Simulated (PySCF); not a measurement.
A series of related molecules.

All values: PBE0/pcSseg-1 (PySCF) at GFN2-xTB geometries, gas phase, one conformer each.

Task: Rank by the lowest IAO charge on any atom, highest value first.
A. `C#C[SiH2][Si@H]1C[C@H](CO)C1`
B. `C#C[SiH2][Si@H]1C[C@H](CF)C1`
C. `C#C[SiH2][Si@H]1C[C@H](O[SiH3])C1`

Result: B (-0.531 e), A (-0.548 e), C (-0.637 e).

Task: Rank by the lowest Hirshfeld charge on any atom, highest value first.
A. `C#C[SiH2][SiH]1CCC1`
B. `C#C[SiH2][Si@H]1C[C@H](O[SiH3])C1`
C. `C#C[SiH2][Si@H]1C[C@@H](F)C1`
D. `C#C[SiH2][Si@H]1C[C@H](CO)C1`

Result: A (-0.161 e), C (-0.174 e), B (-0.218 e), D (-0.234 e).

Task: Rank by HOMO energy, highest first.
A. `C#C[SiH2][Si@H]1C[C@H](S[SiH3])C1`
B. `C#C[SiH2][Si@H]1C[C@H](CC#N)C1`
C. `O=C([C@H]1C[Si@H](C1)[SiH2]C#C)O`
D. `C1[Si@H](C[C@H]1/C=N/C)[SiH2]C#C`
E. `[Si@H]1([SiH2]C#C)C[C@H](O[SiH3])C1`

Result: A (-6.70 eV), D (-7.27 eV), C (-7.45 eV), E (-7.69 eV), B (-7.95 eV).

All values together:

```json
{"SMILES": "C#C[SiH2][SiH]1CCC1", "change": "parent", "formula": "C5H10Si2", "μ (D)": "0.62", "HOMO (eV)": "-7.61", "LUMO (eV)": "-0.42", "lowest IAO charge (e)": "-0.525 (C)", "highest IAO charge (e)": "+0.580 (Si)", "lowest Hirshfeld charge (e)": "-0.161 (C)", "highest Hirshfeld charge (e)": "+0.280 (Si)"}
{"SMILES": "C#C[SiH2][Si@H]1C[C@H](CC#N)C1", "change": "H on C replaced by CH2CN", "formula": "C7H11NSi2", "μ (D)": "3.89", "HOMO (eV)": "-7.95", "LUMO (eV)": "-0.59", "lowest IAO charge (e)": "-0.527 (C)", "highest IAO charge (e)": "+0.583 (Si)", "lowest Hirshfeld charge (e)": "-0.237 (N)", "highest Hirshfeld charge (e)": "+0.283 (Si)"}
{"SMILES": "C#C[SiH2][Si@H]1C[C@H](S[SiH3])C1", "change": "H on C replaced by SSiH3", "formula": "C5H12SSi3", "μ (D)": "1.44", "HOMO (eV)": "-6.70", "LUMO (eV)": "-0.52", "lowest IAO charge (e)": "-0.526 (C)", "highest IAO charge (e)": "+0.582 (Si)", "lowest Hirshfeld charge (e)": "-0.168 (C)", "highest Hirshfeld charge (e)": "+0.289 (Si)"}
{"SMILES": "C#C[SiH2][Si@H]1C[C@@H](C(F)F)C1", "change": "H on C replaced by CHF2", "formula": "C6H10F2Si2", "μ (D)": "2.08", "HOMO (eV)": "-7.67", "LUMO (eV)": "-0.69", "lowest IAO charge (e)": "-0.533 (C)", "highest IAO charge (e)": "+0.590 (Si)", "lowest Hirshfeld charge (e)": "-0.171 (C)", "highest Hirshfeld charge (e)": "+0.280 (Si)"}
{"SMILES": "C#C[SiH2][Si@H]1C[C@H](CO)C1", "change": "H on C replaced by CH2OH", "formula": "C6H12OSi2", "μ (D)": "1.56", "HOMO (eV)": "-7.46", "LUMO (eV)": "-0.60", "lowest IAO charge (e)": "-0.548 (O)", "highest IAO charge (e)": "+0.593 (Si)", "lowest Hirshfeld charge (e)": "-0.234 (O)", "highest Hirshfeld charge (e)": "+0.285 (Si)"}
{"SMILES": "C#C[SiH2][Si@H]1C[C@@H](C[SiH3])C1", "change": "H on C replaced by CH2SiH3", "formula": "C6H14Si3", "μ (D)": "0.54", "HOMO (eV)": "-7.56", "LUMO (eV)": "-0.44", "lowest IAO charge (e)": "-0.530 (C)", "highest IAO charge (e)": "+0.593 (Si)", "lowest Hirshfeld charge (e)": "-0.164 (C)", "highest Hirshfeld charge (e)": "+0.310 (Si)"}
{"SMILES": "C#C[SiH2][Si@H]1C[C@@H](/C=N/C)C1", "change": "H on C replaced by CH=NMe", "formula": "C7H13NSi2", "μ (D)": "2.82", "HOMO (eV)": "-7.27", "LUMO (eV)": "-0.63", "lowest IAO charge (e)": "-0.521 (C)", "highest IAO charge (e)": "+0.601 (Si)", "lowest Hirshfeld charge (e)": "-0.168 (C)", "highest Hirshfeld charge (e)": "+0.275 (Si)"}
{"SMILES": "C#C[SiH2][Si@H]1C[C@@H](C(=O)O)C1", "change": "H on C replaced by COOH", "formula": "C6H10O2Si2", "μ (D)": "2.16", "HOMO (eV)": "-7.45", "LUMO (eV)": "-0.60", "lowest IAO charge (e)": "-0.520 (C)", "highest IAO charge (e)": "+0.596 (Si)", "lowest Hirshfeld charge (e)": "-0.225 (O)", "highest Hirshfeld charge (e)": "+0.278 (Si)"}
{"SMILES": "C#C[SiH2][Si@H]1C[C@@H](F)C1", "change": "H on C replaced by F", "formula": "C5H9FSi2", "μ (D)": "1.83", "HOMO (eV)": "-7.78", "LUMO (eV)": "-0.72", "lowest IAO charge (e)": "-0.549 (C)", "highest IAO charge (e)": "+0.575 (Si)", "lowest Hirshfeld charge (e)": "-0.174 (C)", "highest Hirshfeld charge (e)": "+0.283 (Si)"}
{"SMILES": "C#C[SiH2][Si@H]1C[C@H](O)C1", "change": "H on C replaced by OH", "formula": "C5H10OSi2", "μ (D)": "1.34", "HOMO (eV)": "-7.36", "LUMO (eV)": "-0.37", "lowest IAO charge (e)": "-0.553 (C)", "highest IAO charge (e)": "+0.578 (Si)", "lowest Hirshfeld charge (e)": "-0.229 (O)", "highest Hirshfeld charge (e)": "+0.280 (Si)"}
{"SMILES": "C#C[SiH2][Si@H]1C[C@H](O[SiH3])C1", "change": "H on C replaced by OSiH3", "formula": "C5H12OSi3", "μ (D)": "0.75", "HOMO (eV)": "-7.69", "LUMO (eV)": "-0.44", "lowest IAO charge (e)": "-0.637 (O)", "highest IAO charge (e)": "+0.871 (Si)", "lowest Hirshfeld charge (e)": "-0.218 (O)", "highest Hirshfeld charge (e)": "+0.376 (Si)"}
{"SMILES": "C#C[SiH2][Si@H]1C[C@H](CF)C1", "change": "H on C replaced by CH2F", "formula": "C6H11FSi2", "μ (D)": "1.61", "HOMO (eV)": "-7.66", "LUMO (eV)": "-0.77", "lowest IAO charge (e)": "-0.531 (C)", "highest IAO charge (e)": "+0.578 (Si)", "lowest Hirshfeld charge (e)": "-0.165 (C)", "highest Hirshfeld charge (e)": "+0.283 (Si)"}
```

Conformers: `[CH:1]#[C:2][SiH2:3][SiH:4]1[CH2:5][CH2:6][CH2:7]1` with C2–Si3–Si4–C5 -43°, Si3–Si4–C5–C6 125°, Si4–C5–C6–C7 -11°, C5–C6–C7–Si4 11°, Si3–Si4–C7–C6 -124°; `[CH:1]#[C:2][SiH2:3][Si@H:4]1[CH2:5][C@H:6]([CH2:7][C:8]#[N:9])[CH2:10]1` with C2–Si3–Si4–C5 -42°, C5–C6–C7–C8 179°, Si3–Si4–C5–C6 95°, Si4–C5–C6–C7 141°, C5–C6–C10–Si4 -18°, Si3–Si4–C10–C6 -96°; `[CH:1]#[C:2][SiH2:3][Si@H:4]1[CH2:5][C@H:6]([S:7][SiH3:8])[CH2:9]1` with C2–Si3–Si4–C5 -37°, C5–C6–S7–Si8 76°, Si3–Si4–C5–C6 96°, Si4–C5–C6–S7 141°, C5–C6–C9–Si4 -19°, Si3–Si4–C9–C6 -94°; `[CH:1]#[C:2][SiH2:3][Si@H:4]1[CH2:5][C@@H:6]([CH:7]([F:8])[F:9])[CH2:10]1` with C2–Si3–Si4–C5 124°, C5–C6–C7–F8 57°, Si3–Si4–C5–C6 103°, Si4–C5–C6–C7 -105°, C5–C6–C10–Si4 -12°, Si3–Si4–C10–C6 -104°; `[CH:1]#[C:2][SiH2:3][Si@H:4]1[CH2:5][C@H:6]([CH2:7][OH:8])[CH2:9]1` with C2–Si3–Si4–C5 70°, C5–C6–C7–O8 178°, C6–C7–O8–H 52°, Si3–Si4–C5–C6 100°, Si4–C5–C6–C7 136°, C5–C6–C9–Si4 -14°, Si3–Si4–C9–C6 -102°; `[CH:1]#[C:2][SiH2:3][Si@H:4]1[CH2:5][C@@H:6]([CH2:7][SiH3:8])[CH2:9]1` with C2–Si3–Si4–C5 -40°, C5–C6–C7–Si8 179°, Si3–Si4–C5–C6 123°, Si4–C5–C6–C7 -134°, C5–C6–C9–Si4 11°, Si3–Si4–C9–C6 -125°; `[CH:1]#[C:2][SiH2:3][Si@H:4]1[CH2:5][C@@H:6](/[CH:7]=[N:8]/[CH3:9])[CH2:10]1` with C2–Si3–Si4–C5 137°, C5–C6–C7–N8 57°, Si3–Si4–C5–C6 94°, Si4–C5–C6–C7 -93°, C5–C6–C10–Si4 -22°, Si3–Si4–C10–C6 -94°; `[CH:1]#[C:2][SiH2:3][Si@H:4]1[CH2:5][C@@H:6]([C:7](=[O:8])[OH:9])[CH2:10]1` with C2–Si3–Si4–C5 138°, C5–C6–C7–O8 53°, C6–C7–O9–H 180°, Si3–Si4–C5–C6 94°, Si4–C5–C6–C7 -91°, C5–C6–C10–Si4 -21°, Si3–Si4–C10–C6 -95°; `[CH:1]#[C:2][SiH2:3][Si@H:4]1[CH2:5][C@@H:6]([F:7])[CH2:8]1` with C2–Si3–Si4–C5 108°, Si3–Si4–C5–C6 126°, Si4–C5–C6–F7 -135°, C5–C6–C8–Si4 14°, Si3–Si4–C8–C6 -126°; `[CH:1]#[C:2][SiH2:3][Si@H:4]1[CH2:5][C@H:6]([OH:7])[CH2:8]1` with C2–Si3–Si4–C5 -40°, C5–C6–O7–H 62°, Si3–Si4–C5–C6 98°, Si4–C5–C6–O7 135°, C5–C6–C8–Si4 -16°, Si3–Si4–C8–C6 -98°; `[CH:1]#[C:2][SiH2:3][Si@H:4]1[CH2:5][C@H:6]([O:7][SiH3:8])[CH2:9]1` with C2–Si3–Si4–C5 -50°, C5–C6–O7–Si8 -179°, Si3–Si4–C5–C6 98°, Si4–C5–C6–O7 139°, C5–C6–C9–Si4 -17°, Si3–Si4–C9–C6 -98°; `[CH:1]#[C:2][SiH2:3][Si@H:4]1[CH2:5][C@H:6]([CH2:7][F:8])[CH2:9]1` with C2–Si3–Si4–C5 147°, C5–C6–C7–F8 -177°, Si3–Si4–C5–C6 124°, Si4–C5–C6–C7 106°, C5–C6–C9–Si4 11°, Si3–Si4–C9–C6 -124°.

Task: Give the shifts from the parent, `C#C[SiH2][SiH]1CCC1`.

Result: 
| SMILES | change in μ (D) | change in HOMO (eV) | change in LUMO (eV) |
| --- | --- | --- | --- |
| C#C[SiH2][Si@H]1C[C@H](CC#N)C1 | +3.27 | -0.34 | -0.17 |
| C#C[SiH2][Si@H]1C[C@H](S[SiH3])C1 | +0.82 | +0.91 | -0.10 |
| C#C[SiH2][Si@H]1C[C@@H](C(F)F)C1 | +1.46 | -0.06 | -0.27 |
| C#C[SiH2][Si@H]1C[C@H](CO)C1 | +0.94 | +0.15 | -0.18 |
| C#C[SiH2][Si@H]1C[C@@H](C[SiH3])C1 | -0.08 | +0.05 | -0.02 |
| C#C[SiH2][Si@H]1C[C@@H](/C=N/C)C1 | +2.20 | +0.34 | -0.21 |
| C#C[SiH2][Si@H]1C[C@@H](C(=O)O)C1 | +1.54 | +0.16 | -0.18 |
| C#C[SiH2][Si@H]1C[C@@H](F)C1 | +1.21 | -0.17 | -0.30 |
| C#C[SiH2][Si@H]1C[C@H](O)C1 | +0.72 | +0.25 | +0.05 |
| C#C[SiH2][Si@H]1C[C@H](O[SiH3])C1 | +0.13 | -0.08 | -0.02 |
| C#C[SiH2][Si@H]1C[C@H](CF)C1 | +0.99 | -0.05 | -0.35 |

Timing: 12 timed runs behind this (PBE0/pcSseg-1 NMR shielding; inputs of 17 to 23 atoms) needed 55 s to 3.4 min of wall time each (median 1.8 min), on one thread of Arm Neoverse N1 or Intel Xeon at 2.5 GHz. The hosts were shared with other jobs, which can slow a run.
